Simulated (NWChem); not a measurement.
```json
[
 {"": "A", "SMILES": "[OH2]->[Au][Cl]", "formula": "AuH2OCl", "geometry optimised at": "PBE0/def2-SVP"},
 {"": "B", "SMILES": "[OH2]->[Au][I]", "formula": "AuH2OI", "geometry optimised at": "PBE0/def2-SVP"},
 {"": "C", "SMILES": "C[Se]F", "formula": "CH3FSe", "geometry optimised at": "PBE0/def2-SVP"},
 {"": "D", "SMILES": "[CH3][Zn][F]", "formula": "CH3FZn", "geometry optimised at": "PBE0/def2-SVP"}
]
```

### Question
Rank by static isotropic polarisability, lowest first, as NWChem gives it at PBE0/def2-SVPD; def2 core potentials past Kr.

### Answer
D (35.7 bohr³), C (42.1 bohr³), A (53.5 bohr³), B (77.9 bohr³)
